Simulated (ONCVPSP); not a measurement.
Scattering properties, ONCV potential for Sm

Sm, optimised norm-conserving Vanderbilt (ONCV), made with ONCVPSP 4.0.1 (PBEsol, scalar-relativistic). Core [Kr] 4d10 4f6, reference 5s2 5p6 6s1 (charge +1). Waves: 5s+6s: rc 2.35 bohr, ncon 4, nbas 7, qcut 6.6 1/bohr, 2 projectors; 5p: rc 2.00 bohr, ncon 4, nbas 7, qcut 5.6 1/bohr, 2 projectors, debl 3.2 Ha; d scattering state at 0.47 Ha: rc 1.90 bohr, ncon 4, nbas 7, qcut 5.6 1/bohr, 1 projector. Local part: polynomial inside 1.25 bohr (lpopt 5, dvloc0 0 Ha). Core correction: Teter function, parameters optimised by the program.

In the d channel the program set the typed energies aside and used 0.050 Ha.

The phase is arctan(r·R′/R) of the radial function R(r), unwrapped; energies in Ha, scanned from -3 to 5 Ha. A pole is an energy at which the radial function vanishes at the test radius. The pseudo phase is shifted by a multiple of π to meet the all-electron one at the reference energy, and phase errors are pseudo minus all-electron; the curves can meet again beyond the range given. Levels narrower than the energy grid can be missing from the lists of poles. Where the grid stepped over a known ghost or core level, its pole and its step of π were put in at the level’s energy.

| channel | radius (bohr) | reference energy (Ha) | poles, all-electron | poles, pseudo | unbroken range about the reference energy with phases within 0.05 rad | phase error 1 Ha above the reference energy (rad) |
| --- | --- | --- | --- | --- | --- | --- |
| s | 2.39 | -0.31 | -1.64, 2.88 | -1.64, -0.75, 2.87 | above -0.7 | +0.001 |
| p | 2.03 | -1.08 | -0.22 | -0.22 | the whole range | -0.000 |
| d | 1.92 | 0.05 | 1.90 | 1.68 | below 2.1 | -0.010 |

Note: ghosts flagged at negative energy: s at -20.3 eV; GHOST(+) flagged for p at 164.1 eV. A true bound ghost makes a file unfit for plane-wave use.

Phases in the s channel:

```tsv
E (Ha)	all-electron	pseudo
-2.98	1.269	4.411
-2.54	1.158	4.299
-2.10	0.387	3.528
-1.66	-1.557	1.584
-1.22	-1.767	1.375
-0.78	-1.913	1.228
-0.34	-2.156	-2.156
0.10	-2.845	-2.845
0.54	-3.943	-3.942
0.98	-4.359	-4.358
1.42	-4.518	-4.518
1.86	-4.603	-4.603
2.30	-4.658	-4.658
2.74	-4.700	-4.701
3.18	-4.738	-4.739
3.62	-4.775	-4.778
4.06	-4.819	-4.824
4.50	-4.881	-4.894
4.94	-4.991	-5.031
```

Timing: the ONCVPSP run behind this took 8.4 s of wall time on one thread (processor not recorded).
